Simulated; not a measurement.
Geometry optimisation, DFT LDA, scalar-relativistic, plane waves, PAW.

input.yaml

```yaml
crystal:
  lattice:
    - [7.53, 0.0, 0.0]
    - [-3.765, 6.521171, 0.0]
    - [0.0, 0.0, 13.0]
  atoms:
    - { symbol: B, position: [0.0, 0.0, 0.0769231] }
    - { symbol: "N", position: [0.2222222, 0.1111111, 0.0769231] }
    - { symbol: B, position: [0.0, 0.3333333, 0.0769231] }
    - { symbol: "N", position: [0.2222222, 0.4444444, 0.0769231] }
    - { symbol: B, position: [0.0, 0.6666667, 0.0769231] }
    - { symbol: "N", position: [0.2222222, 0.7777778, 0.0769231] }
    - { symbol: B, position: [0.3333333, 0.0, 0.0769231] }
    - { symbol: "N", position: [0.5555556, 0.1111111, 0.0769231] }
    - { symbol: B, position: [0.3333333, 0.3333333, 0.0769231] }
    - { symbol: "N", position: [0.5555556, 0.4444444, 0.0769231] }
    - { symbol: B, position: [0.3333333, 0.6666667, 0.0769231] }
    - { symbol: "N", position: [0.5555556, 0.7777778, 0.0769231] }
    - { symbol: B, position: [0.6666667, 0.0, 0.0769231] }
    - { symbol: "N", position: [0.8888889, 0.1111111, 0.0769231] }
    - { symbol: B, position: [0.6666667, 0.3333333, 0.0769231] }
    - { symbol: "N", position: [0.8888889, 0.4444444, 0.0769231] }
    - { symbol: B, position: [0.6666667, 0.6666667, 0.0769231] }
    - { symbol: "N", position: [0.8888889, 0.7777778, 0.0769231] }
    - { symbol: Ca, position: [0.4845422, 0.2907021, 0.2584615] }
basis:
  ecutwfc: 420.0
kpoints:
  mp_grid: { grid: [2, 2, 1] }
hamiltonian:
  xc: lda
scf:
  occupations: { method: fermi_dirac, width: 0.02 }
  lower_state_search: "off"
relax:
  f_tol: 0.03
  max_steps: 60
  adjacent_minimum: "off"
```

Command:

```bash
$ dft run input.yaml --threads 1 --pin off --max-ram 3072MiB --backend cpu --events-out ev --progress --plain --runs-dir out
```

Task: Where does it end, and by what steps?

Result: The forces met the threshold. The force dipped under the threshold on the way, but the program's further checks kept it going. Limits of this set-up: slab without dipole correction. After 6 steps the energy has fallen by 0.396 eV; Ca19 moved furthest, 0.99 Å. Parted: B9–Ca19, N10–Ca19, B15–Ca19.

```
step  energy less start (eV)  largest force component (eV/Å)  accepted
   0                  0.0000                           0.995       yes
   1                 -0.2227                           0.484       yes
   2                 -0.2995                           0.270       yes
   3                 -0.3536                           0.254       yes
   4                 -0.3858                           0.084       yes
   5                 -0.3955                           0.025       yes
   6                 -0.3959                           0.011       yes
```

```xyz
19
Lattice="7.5300 0.0000 0.0000 -3.7650 6.5212 0.0000 0.0000 0.0000 13.0000" Properties=species:S:1:pos:R:3
B -0.004 0.000 0.950
N 1.252 0.726 0.944
B -1.258 2.174 0.947
N -0.003 2.899 0.943
B -2.513 4.349 0.948
N -1.258 5.073 0.947
B 2.507 -0.001 0.945
N 3.762 0.726 0.942
B 1.249 2.175 0.941
N 2.507 2.899 0.939
B -0.003 4.349 0.948
N 1.252 5.073 0.949
B 5.019 0.000 0.949
N 6.272 0.725 0.949
B 3.765 2.175 0.939
N 5.017 2.899 0.942
B 2.507 4.351 0.946
N 3.762 5.073 0.949
Ca 2.606 1.878 4.345
```

Whether the end is a true minimum wasn't checked by a vibrational analysis.

Time of the run: 56 s on 1 CPU thread of a shared host.
